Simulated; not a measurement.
CH3NSi2, SMILES `N#C[Si][SiH3]` (charge 0, multiplicity 3).

Cartesian coordinates (Å):
SMILES: [SiH3][Si]C#N
```xyz
7

N      3.2612     0.5054     0.3465
C      2.2768    -0.0936     0.2161
Si     0.7775    -1.0932     0.0124
Si    -1.2643     0.0162    -0.1191
H     -1.4961     0.7852     1.1297
H     -1.2654     0.9230    -1.2949
H     -2.2898    -1.0429    -0.2770
```
Charge 0, spin multiplicity 3.

Problem. Give the CASSCF energy and the corrected energy for frozen-core SC-NEVPT2@CASSCF(2e,2o)/cc-pVTZ // PBE0-D3(BJ)/def2-TZVP.

Solution. 
| Property | Value |
|---|---|
| CASSCF energy (equal to ROHF, as a triplet in (2e,2o) is a single configuration) | -671.9161 Ha |
| corrected energy | -672.4521 Ha |
